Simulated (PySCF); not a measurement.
# Electron correlation in Sg⁹⁶⁺ (seaborgium, charge +96)

[Ne], closed-shell 1S. Computed with PySCF 2.14 in an uncontracted even-tempered set (17 s from 95 bohr⁻², ratio 2.2; 10 p from 120 bohr⁻², ratio 2.2; 5 d from 470 bohr⁻², ratio 2.4; 5 f from 700 bohr⁻², ratio 2.4; 4 g from 1100 bohr⁻², ratio 2.4), with no relativity, point nucleus. Frozen: nothing; 10 electrons correlated; the 11 highest virtual orbitals of each spin left out.

| level | correlation energy (mhartree) |
| --- | --- |
| CCSD | -396.41 |
| (T) | -0.02 |
| CCSD(T) | -396.43 |

Diagnostics: T1 = 8.6e-06, D1 = 0.0000, largest double amplitude 0.001.

Question: Is a single reference adequate?

Answer: Yes, within this model without spin-orbit coupling: T1 lies below 0.03 and no double amplitude reaches 0.07.

At this charge a non-relativistic calculation is a model, useful for the Z dependence of the correlation energy.

The PySCF run behind this took 29 s on 2 threads of Arm Neoverse N1. The host was shared with other jobs, which can slow a run. Work shared with other runs, such as the integrals, isn't counted.
